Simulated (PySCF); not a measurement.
Geometry (Å), atoms numbered from 1 in this order:
```xyz
16

Ge    0.430    0.310    0.395
H     0.445    0.373    1.940
C     2.230    0.362   -0.347
H     2.751    1.283   -0.046
H     2.194    0.335   -1.447
H     2.811   -0.502    0.004
C    -0.633    1.803   -0.298
H    -0.203    2.765    0.022
H    -1.670    1.753    0.066
H    -0.650    1.780   -1.398
N    -0.265   -1.341   -0.027
C    -1.574   -1.736    0.431
H    -0.077   -1.641   -0.979
H    -1.714   -2.827    0.340
H    -1.682   -1.497    1.503
H    -2.427   -1.252   -0.091
```

Geometry: PBE0-D3(BJ)/def2-SVP; GIAO absolute shieldings from PySCF 2.14.0 with density-fitted response routines, gas phase, non-relativistic, averaged over equivalent atoms.

At PBE/pcSseg-1 (pcSseg-2 on Ge) (186 basis functions, 88 s wall time on 1 thread of an Intel Xeon, shared host):
```csv
atoms,σ (ppm)
Ge1,1257.1
H2,26.36
H14/H15/H16,28.36
H4/H5/H6/H8/H9/H10,30.95
H13,31.88
C12,144.9
C3/C7,181.4
N11,233.3
```

**Question.** What do these become at PBE0/pcSseg-1 (pcSseg-2 on Ge)?

**Answer.** 
```csv
atoms,σ at PBE0/pcSseg-1 (pcSseg-2 on Ge),change
Ge1,1324.0,+66.9
H2,26.64,+0.28
H14/H15/H16,28.57,+0.21
H4/H5/H6/H8/H9/H10,31.04,+0.09
H13,32.08,+0.20
C12,150.7,+5.8
C3/C7,186.5,+5.1
N11,245.0,+11.7
```

The largest change is at Ge1 (germanium bonded to 2 C, N, H). Cost: 186 basis functions, 87 s wall time on 1 thread of an Intel Xeon, shared host.

Relativistic effects, spin–orbit coupling among them, are left out; they matter for Ge and for the light atoms bonded to it.
